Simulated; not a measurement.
Values are calculated unless marked as measured or tabulated.
S14+, 2 electrons, occupied as [He]. Code: a radial shooting solver on a logarithmic mesh with Libxc functionals. Model: non-relativistic Kohn-Sham, B86b exchange with PBE correlation, spin-polarised, spherical densities, point nucleus.

Unscreened Slater integrals over Kohn-Sham orbitals (hartree). They are taken over the spin-up orbitals. Empty in this configuration: 2p.

\begin{tabular}{lr}
integral & value \\ \hline
F0(1s,1s) & 9.7671 \\
F0(1s,2p) & 3.5889 \\
G1(1s,2p) & 0.69141 \\
F0(2p,2p) & 2.6684 \\
F2(2p,2p) & 1.2864 \\
\end{tabular}

Time and hardware: the run behind this took 0.07 s of wall time on one thread (processor not recorded).
